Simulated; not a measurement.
The same ligand exchange along the group B, Al, Ga, In.

Computed with an electronic-structure code on PBE0-D4/def2-TZVP structures; ΔE is electronic, products minus reactants. CCSD(T)/CBS is the MP2 limit (def2-TZVPP, def2-QZVPP) plus CCSD(T) − MP2 in def2-TZVPP, frozen cores. This one scheme is used for every species. DFT in def2-TZVPP. Elements past krypton have def2 core potentials. For Ga, In outer-core shells are correlated without core-valence functions, which leaves a few kJ/mol of doubt a bond. Scalar relativity is left out up to krypton. One conformer a species, not always the lowest.

| reaction | ωB97M-V (eV) | B2PLYP (eV) | ωB97X-V (eV) | CCSD(T)/CBS(def2) (eV) |
| --- | --- | --- | --- | --- |
| `FB(F)F` + CH₃SH → `CSB(F)F` + H–F | 0.78 | 0.82 | 0.77 | 0.73 |
| `[F][Al]([F])[F]` + CH₃SH → `C[S][Al]([F])[F]` + H–F | 0.71 | 0.79 | 0.72 | 0.70 |
| `[F][Ga]([F])[F]` + CH₃SH → `C[S][Ga]([F])[F]` + H–F | -0.22 | -0.16 | -0.16 | -0.31 |
| `[F][In]([F])[F]` + CH₃SH → `C[S][In]([F])[F]` + H–F | -0.51 | -0.49 | -0.44 | -0.59 |

Largest T1 diagnostic: 0.018, for `[F][In]([F])[F]`.

Wall-clock times of runs on species here: PBE0-D4/def2-TZVP vibrational analysis (9 runs), 1.2 s to 4.4 min each. They ran on 2 to 4 threads of various AMD EPYC, Arm Neoverse and Intel Xeon processors (where recorded), plus one NVIDIA H100 GPU for one of the runs. Some shared hosts and GPUs; development build.
